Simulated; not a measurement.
A geometry optimisation was started from the structure below. WF5(OH) (intended: bonds 5 F–W, 1 H–O, 1 O–W), all coordinates scaled by 1.25.

```xyz
8

W     -0.1594     0.3401    -0.0735
F     -1.1373     2.3732    -0.5115
F      1.5976     1.5118     0.9020
F      0.8946     0.5025    -2.1415
F     -1.2921     0.3466     1.9594
F     -1.9989    -0.6658    -1.0830
O      0.8039    -1.6645     0.3635
H      1.2915    -2.7440     0.5846
```
Charge 0, spin multiplicity 3.

### Question
What does the optimisation end at, by PBE0/def2-TZVP with def2 ECPs, unrestricted?

### Answer
After 34 energy evaluations the energy has fallen by 1059.2 kJ/mol and the intended bonds are there by the distance rule, though W–O is very long. Against the start: Newly counted as bonds: O7–H8 (1.20 → 0.98 Å). The end point (Cs): minimum.

Final geometry:
Bonds (Å): W1–F2 1.847, W1–F3 1.837, W1–F4 1.884, W1–F5 1.905, W1–F6 1.837, W1–O7 2.258, O7–H8 0.982; angles (°): F2–W1–F3 104.1, F2–W1–F4 88.7, F2–W1–F5 93.6, F2–W1–F6 104.1, F2–W1–O7 176.3, F3–W1–F4 90.6, F3–W1–F5 88.8, F3–W1–F6 151.8, F3–W1–O7 75.9, F4–W1–F5 177.7, F4–W1–F6 90.6, F4–W1–O7 95.0, F5–W1–F6 88.8, F5–W1–O7 82.7, F6–W1–O7 75.9, W1–O7–H8 106.7.

At the end point <S²> = 2.00. Spin–orbit coupling is left out, which matters for heavy atoms. The multiplicity was held at 3 and other spin states were not computed. WF5(OH) is a d⁰ W(VI) compound with a closed-shell singlet ground state, so this triplet is an excited state; its W–O distance is far longer than a normal W(VI)–OH bond. Bonds are judged by distance (1.2 times the sum of covalent radii, 1.32 for bridging hydrogen, 1.5 where pieces are held stiffly; atoms across a flat four-ring of two O, N, S or halogen bridges, and doubly bridged s-block atoms, are not joined).
